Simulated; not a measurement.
Born–Oppenheimer molecular dynamics of CH5GeNSi (9 atoms, charge 0, multiplicity 1). It goes on from the last frame of an earlier run, with new velocities.

Theory: UKS PBE/def2-SVP.

* ensemble: NVT, Langevin thermostat
* time step: 0.5 fs
* steps asked: 150
* set temperature: 1500 K
* friction: 0.02 /fs
* seed: 299032

First frame:

```xyz
9
Properties=species:S:1:pos:R:3
Ge 0.241 1.269 -1.160
C -0.257 -0.194 0.037
N -1.324 -0.910 0.130
Si -0.009 -1.371 1.366
H 1.558 0.917 -1.865
H 0.474 2.595 -0.377
H -0.851 1.481 -2.235
H -0.326 -0.971 2.766
H 0.654 -2.686 1.134
```

Problem. What does the run give?

Solution. The run went to its last step.

```yaml
steps_done: 150
time_covered: 75 fs
mean_temperature_over_the_second_half: 1419 K
spread_of_the_potential_energy_over_the_second_half: 33.1 meV per atom
mean_potential_energy_of_the_second_half_above_the_start: 133.1 meV per atom
```

A run of 0.075 ps of so small a system gives no equilibrium averages.

Problem. What happens to the structure?

Solution. The same pairs are bonded in the first frame and the last. Pairs count as bonded within 1.25 times the sum of covalent radii (0.12 Å more for H–H). Another seed would give other details.

Problem. How do temperature and energy run in time?

Solution. 
| time (fs) | T (K) | potential energy less start (eV) |
| --- | --- | --- |
| 0.0 | 1333 | 0.000 |
| 3.5 | 1032 | 0.192 |
| 7.0 | 890 | 0.448 |
| 10.5 | 792 | 0.577 |
| 14.0 | 532 | 0.584 |
| 17.5 | 1182 | 0.300 |
| 21.0 | 1225 | 0.300 |
| 24.5 | 964 | 0.439 |
| 28.0 | 825 | 0.829 |
| 31.5 | 625 | 1.048 |
| 35.0 | 875 | 1.050 |
| 38.5 | 1199 | 0.761 |
| 42.0 | 1235 | 0.973 |
| 45.5 | 1488 | 0.923 |
| 49.0 | 1520 | 1.159 |
| 52.5 | 1856 | 1.061 |
| 56.0 | 1772 | 1.128 |
| 59.5 | 1249 | 1.432 |
| 63.0 | 1796 | 0.887 |
| 66.5 | 1094 | 1.702 |
| 70.0 | 1078 | 1.633 |
| 73.5 | 1434 | 1.375 |

Run time: 12 min on 2 threads of Arm Neoverse N1 (shared host), peak memory 0.19 GiB.
